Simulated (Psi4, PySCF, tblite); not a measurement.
Two rigid molecules brought together: C4H12Ge ··· CO (SMILES C[C](C)(C)[GeH3] and [C-]#[O+]). Monomers: optimised at B3LYP-D3(BJ) (def2-SVP and def2-TZVP), held rigid. Orientation: lowest of the rigid-body minima from ten starts at GFN2-xTB. Only R, the distance of the centres of mass, is varied, so the lowest point isn't the relaxed dimer.

- RKS-B3LYP/6-31G* = restricted B3LYP/6-31G*, spherical d, no counterpoise correction (PySCF 2.14.0)
- GFN2-xTB (tblite)
- RKS-B3LYP/3-21G = restricted B3LYP/3-21G, no counterpoise correction run with PySCF
- SAPT0/jun-cc-pVDZ, frozen core (Psi4)

Interaction energies in kcal/mol; the last columns give the difference from SAPT0:

```
R / Å  RKS-B3LYP/6-31G*  GFN2-xTB  RKS-B3LYP/3-21G  SAPT0/jun-cc-pVDZ  RKS-B3LYP/6-31G* − SAPT0/jun-cc-pVDZ  GFN2-xTB − SAPT0/jun-cc-pVDZ  RKS-B3LYP/3-21G − SAPT0/jun-cc-pVDZ
-----  ----------------  --------  ---------------  -----------------  ------------------------------------  ----------------------------  -----------------------------------
3.26              21.56     -3.31            18.50              21.16                                  0.40                        -24.47                                -2.66
3.46              12.81     -5.93            10.41              12.78                                  0.04                        -18.71                                -2.36
3.65               7.48     -6.53             5.42               7.60                                 -0.12                        -14.13                                -2.17
3.84               4.07     -6.18             2.24               4.25                                 -0.17                        -10.42                                -2.01
4.05               1.79     -5.28             0.18               1.97                                 -0.18                         -7.25                                -1.78
4.36               0.12     -3.79            -1.08               0.28                                 -0.16                         -4.07                                -1.36
4.66              -0.47     -2.59            -1.26              -0.32                                 -0.15                         -2.27                                -0.94
5.14              -0.59     -1.35            -0.86              -0.47                                 -0.12                         -0.88                                -0.39
5.87              -0.31     -0.49            -0.25              -0.28                                 -0.03                         -0.22                                 0.02
6.83              -0.06     -0.15            -0.03              -0.11                                  0.05                         -0.04                                 0.08
8.16               0.00     -0.04             0.00              -0.04                                  0.03                         -0.01                                 0.03
```

RKS-B3LYP/6-31G* is furthest from SAPT0/jun-cc-pVDZ at 3.26 (0.40 kcal/mol, above); its mean absolute difference over the points is 0.13 kcal/mol.

GFN2-xTB is furthest from SAPT0/jun-cc-pVDZ at 3.26 (-24.47 kcal/mol, below); its mean absolute difference over the points is 7.50 kcal/mol.

RKS-B3LYP/3-21G is furthest from SAPT0/jun-cc-pVDZ at 3.26 (-2.66 kcal/mol, below); its mean absolute difference over the points is 1.26 kcal/mol.
